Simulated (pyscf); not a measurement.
Structures and frequencies: ωB97X-D3(BJ)/def2-SVP in PySCF.

### Question
What is the homolytic dissociation enthalpy (298 K, ωB97M-D3(BJ)/def2-TZVP) of the Mo–O bond of O=CH–O–Mo(=O)(OH)(OH)–OH, to •O–CH=O + [O=Mo(OH)(OH)–OH]•?

### Answer
Mo–O to •O–CH=O + [O=Mo(OH)(OH)–OH]•: 295.9 kJ/mol. The 7 functionals that were run give +295.9 (ωB97M-D3(BJ)/def2-TZVP) to +325.3 kJ/mol (r²SCAN). The radicals are drawn with the spin at the cut bond; how far it spreads was not checked. O=CH–O–Mo(=O)(OH)(OH)–OH may be a fragile minimum: a first optimisation, from another start, lost the drawn bonds. •O–CH=O lies 63.0 kJ/mol over its isomer O=C•–OH (electronic energy, ωB97M-D3(BJ)/def2-TZVP). Other isomers of [O=Mo(OH)(OH)–OH]• were not searched in full and may lie lower. Open-shell species with a d-block atom are single-reference here; other states, and whether the spin sits on metal or ligand, were not checked. Elements past Kr carry the def2 core potentials, without spin-orbit coupling.
